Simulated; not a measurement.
Reaction (formal exchange of groups at a Ge–O bond): `[OH][GeH]([F])[SiH3]` + `CF` → `F[CH2][GeH]([F])[SiH3]` + H₂O

Computed with an electronic-structure code on PBE0-D4/def2-TZVP structures; ΔE is electronic, products minus reactants. CCSD(T)/CBS is the MP2 limit (def2-TZVPP, def2-QZVPP) plus CCSD(T) − MP2 in def2-TZVPP, frozen cores. This one scheme is used for every species. DFT in def2-TZVPP. For Ge outer-core shells are correlated without core-valence functions, which leaves a few kJ/mol of doubt a bond. Scalar relativity is left out up to krypton. One conformer a species, not always the lowest.

`[OH][GeH]([F])[SiH3]`:

```xyz
9

O     0.794    0.200    1.832
Ge    0.459   -0.674    0.330
F    -0.592   -2.007    0.748
Si   -0.752    0.815   -1.081
H     1.324   -0.302    2.456
H     1.740   -1.363   -0.184
H    -1.145    0.084   -2.312
H     0.125    1.958   -1.436
H    -1.954    1.289   -0.354
```

`CF`:

```xyz
5

C     0.043   -0.022   -0.038
F    -0.917    0.480    0.812
H     0.869    0.689   -0.102
H    -0.398   -0.170   -1.026
H     0.403   -0.976    0.354
```

`F[CH2][GeH]([F])[SiH3]`:

```xyz
11

F    -1.939    0.204   -1.173
C    -0.929   -0.731   -1.360
Ge    0.719   -0.074   -0.486
F     1.693   -1.521   -0.292
Si    0.301    0.822    1.686
H    -1.234   -1.676   -0.903
H    -0.790   -0.882   -2.433
H     1.537    0.837   -1.423
H    -0.420    2.113    1.545
H     1.593    1.045    2.383
H    -0.531   -0.137    2.456
```

H₂O:

```xyz
3

O    -0.077   -0.212    0.317
H     0.683    0.353    0.163
H    -0.606   -0.141   -0.480
```

```json
{"species": "`[OH][GeH]([F])[SiH3]`", "PBE-D4 energy (Eh)": "-2544.08055"}
{"species": "`CF`", "PBE-D4 energy (Eh)": "-139.64862"}
{"species": "`F[CH2][GeH]([F])[SiH3]`", "PBE-D4 energy (Eh)": "-2607.32578"}
{"species": "H₂O", "PBE-D4 energy (Eh)": "-76.38027"}
```

Work out ΔE.

ΔE = (-2607.32578) + (-76.38027) − (-2544.08055) − (-139.64862) = 0.02312 Eh = +60.7 kJ/mol. CCSD(T)/CBS gives +65.0 kJ/mol.

Largest T1 diagnostic among the species: 0.013.

The D4 term adds −4.1 kJ/mol with B3LYP and −2.4 kJ/mol with PBE0; it sums over pairs of atoms, weighted by their polarisabilities, and B3LYP, whose exchange is more repulsive, gets the larger term. In def2-TZVPP, CCSD(T) changes the Hartree–Fock value by −18.3 kJ/mol (the triples alone add −1.3 kJ/mol) and MP2 changes it by −16.1 kJ/mol.

B3LYP here is the variant with VWN-RPA as its local correlation; programs differ in this.

Wall times of runs on species here (3 to 11 atoms): PBE-D4/def2-TZVPP single point (4 runs), 0.25 to 4.1 s each on 2 to 4 threads; PBE0-D4/def2-TZVPP single point (4 runs), 0.2 to 6 s each on 2 to 4 threads; CCSD(T)/def2-TZVPP single point (4 runs), 0.3 s to 2.1 min each on 2 to 4 threads, plus one NVIDIA H100 GPU for one of the runs; CCSD(T)/def2-QZVPP single point (2 runs), 1.4 to 16 s each on 2 threads; MP2/def2-QZVPP single point (2 runs), 3.1 to 17 s each on 2 to 4 threads, plus one NVIDIA H100 GPU for one of the runs; PBE0-D4/def2-TZVP relaxation (4 runs), 0.8 to 30 s each on 2 to 4 threads, plus one NVIDIA H100 GPU for one of the runs. They ran on AMD EPYC 7R13 or Arm Neoverse V1 (where recorded). Some hosts and some GPUs were shared, so the times are rough. The program was a development build.
